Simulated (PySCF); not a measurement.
C2H4N (SMILES [CH-]1CN1), charge -1, singlet, at a GFN2-xTB geometry. Base run: CCSD(T)/cc-pVDZ run with PySCF.

Input for PySCF:
```python
from pyscf import gto, scf, cc

mol = gto.Mole()
mol.atom = '''
    C    -0.16079522   -0.43123962    0.82496890
    N    -0.04690199    0.84606507    0.03823031
    C    -0.06119334   -0.43157791   -0.65959021
    H     0.89857707    1.26186457    0.00389369
    H    -0.96343833   -0.59326471   -1.26661453
    H     0.87775281   -0.71036885    1.24431280
    H     0.84735364   -0.70378134   -1.24147629
'''
mol.basis = 'cc-pvdz'
mol.charge = -1
mol.verbose = 4
mol.max_memory = 1800
mol.build()

mf = scf.RHF(mol)
mf.kernel()

mycc = cc.CCSD(mf, frozen=3)
mycc.kernel()
et = mycc.ccsd_t()
print('E(CCSD(T)) = %.10f' % (mycc.e_tot + et))
```

Q: The base was run again with changes. Order these runs by total energy, lowest first: method = mp2 | method = ccsd | method = cisd.

A: method = ccsd (ΔE vs base (mEh) 16.062), method = mp2 (ΔE vs base (mEh) 46.214), method = cisd (ΔE vs base (mEh) 73.547)
